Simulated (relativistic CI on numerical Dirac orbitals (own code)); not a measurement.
Radial Dirac CI calculation of Cf3+.

Command:

```sh
python run_levels.py task.json out
```

Input:

```
atom Cf  Z=98  charge=3  electrons=95
nucleus A=251  rms_radius_fm=5.8435
hamiltonian dirac-coulomb  breit=on  qed=on  c_scale=1
orbitals kli  potential=per-configuration
slater_scale 1
correlation none
mixing on
grid step=0.0125 r_max=64.9
scf mixing=1.3 start=green max_iterations=97 tolerance=2e-08 node_fill=0.05
configurations
  [Rn] 5f9
end
```

Output:

```
SCF 1: [Rn] 5f9
 iter      energy (Ha)   residual   last orbital (Ha)
    1    -32986.952017   3.54e+00     -3.81757
    2    -32765.519035   1.44e+01     -0.97409
    3    -33053.368146   8.26e-01     -3.53289
    4    -33057.046955   6.18e-01     -2.72933
    5    -33057.802279   2.99e-01     -2.41002
    6    -33057.853276   2.27e-01     -2.30993
    7    -33057.913797   4.55e-02     -2.09564
    8    -33057.910149   1.86e-02     -2.00506
    9    -33057.912866   6.82e-03     -2.04199
   10    -33057.912489   2.03e-04     -2.03107
   11    -33057.912473   4.96e-06     -2.03155
   12    -33057.912474   7.50e-06     -2.03155
   13    -33057.912472   3.89e-06     -2.03154
   14    -33057.912473   2.55e-07     -2.03155
   15    -33057.912473   4.48e-08     -2.03155
   16    -33057.912473   4.37e-09     -2.03155
orbital energies (Ha): 5p3/2 -10.1998  5d3/2 -6.2344  5d5/2 -5.7807  6s -3.3565  6p1/2 -2.5411  6p3/2 -2.0315  5f5/2 -1.4986  5f7/2 -1.4361
configuration averages (Ha): Dirac-Coulomb, Breit, QED
  5f9                         -33057.912473   47.479165   33.864472
levels: no., configuration, term, J, E (cm-1), weight
   1 5f9                    6H*  15/2             0.0  0.76
   2 5f9                    6H*  13/2          7547.1  0.87
   3 5f9                    6F*  11/2          8483.7  0.42
   4 5f9                    4F*  9/2           8998.9  0.37
   5 5f9                    6H*  11/2         12006.9  0.46
   6 5f9                    6H*  9/2          13526.8  0.58
   7 5f9                    6F*  7/2          14860.3  0.48
   8 5f9                    6H*  7/2          15654.8  0.48
   9 5f9                    6F*  3/2          15796.2  0.39
  10 5f9                    6H*  5/2          16988.4  0.54
  11 5f9                    6F*  5/2          17878.7  0.62
  12 5f9                    2K*  15/2         18031.2  0.25
  13 5f9                    6F*  1/2          18916.0  0.63
  14 5f9                    4K*  17/2         23096.9  0.46
lowest total energy -32976.837041 Ha
end: converged
```

Against the reference input this run has: SCF mixing 1.3. The reference run ends at -32976.837041 Ha with Breit and QED terms. The iteration limit was 97 against 150. The change (SCF mixing 1.3) leaves the energy and the levels as they were.

With so few configurations and no correlation, terms lie too far apart (by 10 to 50 % or more near neutrality), their order can be wrong, and levels of other configurations are missing.

Run time about 0.17 s of CPU on one thread of Intel Xeon 6975P-C (shared host).
